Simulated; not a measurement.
All-electron atom: Bh2+ in [Rn] 5f14 6d3 7s1 7p1 (not the ground configuration). Method: scalar-relativistic Kohn-Sham, PBE, spin-polarised, spherical densities, point nucleus; open shells are filled with parallel spins first (spin-orbit coupling, left out, can overturn this in heavy ions); computed with a radial shooting solver on a logarithmic mesh with Libxc functionals.

Local quantities along the radius. ELF = 1/(1 + alpha^2) is the electron localisation function; alpha = (tau - tau_W)/tau_unif compares the Pauli kinetic energy density with that of the uniform gas (summed over spins). tau is taken from the large components.

```
   r/bohr * ELF (the largest magnitude, 1, reaches the edge; | marks zero)
0.0006479 |                                                      *
0.0008851 |                                                      *
 0.001219 |                                                      *
 0.001679 |                                                      *
 0.002312 |                                                      *
 0.003158 |                                                      *
 0.004349 |                                                     *
 0.005989 |                                                   *
 0.008182 |                                           *
  0.01127 |                         *
  0.01552 |                 *
  0.02137 |                            *
  0.02919 |                                        *
   0.0402 |                                    *
  0.05537 |                   *
  0.07564 |                          *
   0.1042 |                                     *
   0.1434 |                     *
   0.1975 |                           *
   0.2699 |                                     *
   0.3717 |                *
   0.5118 |                              *
   0.6992 |                               *
   0.9629 |                         *
    1.326 |                           *
    1.826 |                     *
    2.495 |                      *
    3.436 |                       *
    4.731 |         *
    6.464 |*
    8.901 *
```

On this mesh the ELF has minima near r = 0.016, 0.065, 0.17, 0.37, 2.1 bohr, which separate the shells, and maxima near 0.034 (0.75), 0.10 (0.70), 0.27 (0.70), 0.60 (0.64), 1.3 (0.51), 2.9 (0.46).

The calculation behind this took 0.45 s of wall time on one thread (processor not recorded).
